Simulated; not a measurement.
Reactions of CH10B2Si2, SMILES `BC([SiH3])B[SiH3]`.

Computed with an electronic-structure code on PBE0-D4/def2-TZVP structures; ΔE is electronic, products minus reactants. CBS: MP2 limit from def2 TZ/QZ plus the TZ coupled-cluster correction, frozen cores. This one scheme is used for every species. DFT in def2-TZVPP. Elements past krypton have def2 core potentials. For In, Se outer-core shells are correlated without core-valence functions, which leaves a few kJ/mol of doubt a bond. Scalar relativity is left out up to krypton. Each species was taken in one conformer, which may not be the lowest.

```json
{"reaction": "`BC([SiH3])B[SiH3]` + `BN[SiH2]C` → `BN([SiH3])[SiH2]C` + `BC(B)[SiH3]`", "CCSD(T)/CBS(def2) (eV)": "-0.60"}
{"reaction": "`BC([SiH3])B[SiH3]` + H–F → `FB[SiH3]` + `BC[SiH3]`", "CCSD(T)/CBS(def2) (eV)": "-0.95"}
{"reaction": "`BC([SiH3])B[SiH3]` + `CBCl` → `CB(Cl)B[SiH3]` + `BC[SiH3]`", "CCSD(T)/CBS(def2) (eV)": "?"}
{"reaction": "`BC([SiH3])B[SiH3]` + `C=N` → `C=NB[SiH3]` + `BC[SiH3]`", "CCSD(T)/CBS(def2) (eV)": "?"}
{"reaction": "`BC([SiH3])B[SiH3]` + `OCS` → `[SiH3]BOCS` + `BC[SiH3]`", "CCSD(T)/CBS(def2) (eV)": "-1.16"}
{"reaction": "`BC([SiH3])B[SiH3]` + `[CH3][In]([OH])[F]` → `[CH3][In]([F])[O][SiH3]` + `BC(B)[SiH3]`", "CCSD(T)/CBS(def2) (eV)": "?"}
{"reaction": "`BC([SiH3])B[SiH3]` + `NB[SeH]` → `NB[Se][SiH3]` + `BC(B)[SiH3]`", "CCSD(T)/CBS(def2) (eV)": "-0.78"}
{"reaction": "`BC([SiH3])B[SiH3]` + `[OH][Al]([O][SiH3])[O][SiH3]` → `[SiH3][O][Al]([O][SiH3])[O][SiH3]` + `BC(B)[SiH3]`", "CCSD(T)/CBS(def2) (eV)": "-1.27"}
{"reaction": "`BC([SiH3])B[SiH3]` + `C=CCF` → `FC/C=C/[SiH3]` + `BC(B)[SiH3]`", "CCSD(T)/CBS(def2) (eV)": "-0.18"}
{"reaction": "`BC([SiH3])B[SiH3]` + `BO` → `BOB[SiH3]` + `BC[SiH3]`", "CCSD(T)/CBS(def2) (eV)": "-0.66"}
```

Question: Fill in the missing values. (An estimate is asked.)

Answer: The calculation gave: `BC([SiH3])B[SiH3]` + `CBCl` → `CB(Cl)B[SiH3]` + `BC[SiH3]`: +0.40 eV; `BC([SiH3])B[SiH3]` + `C=N` → `C=NB[SiH3]` + `BC[SiH3]`: -0.94 eV; `BC([SiH3])B[SiH3]` + `[CH3][In]([OH])[F]` → `[CH3][In]([F])[O][SiH3]` + `BC(B)[SiH3]`: -1.27 eV.

Largest T1 diagnostic: 0.017, for `C=NB[SiH3]`.

Wall-clock times of runs on species here (2 to 16 atoms): PBE0-D4/def2-TZVPP single point (23 runs), 0.15 to 9.5 s each on 2 to 8 threads, plus one NVIDIA H100 GPU for 2 of the runs; PBE0-D4/def2-TZVP vibrational analysis (19 runs), 1.2 s to 3.8 min each on 2 to 8 threads, plus one NVIDIA H100 GPU for 3 of the runs. They ran on various AMD EPYC, Arm Neoverse and Intel Xeon processors (where recorded). Some hosts and some GPUs were shared with other jobs. The program was a development build.
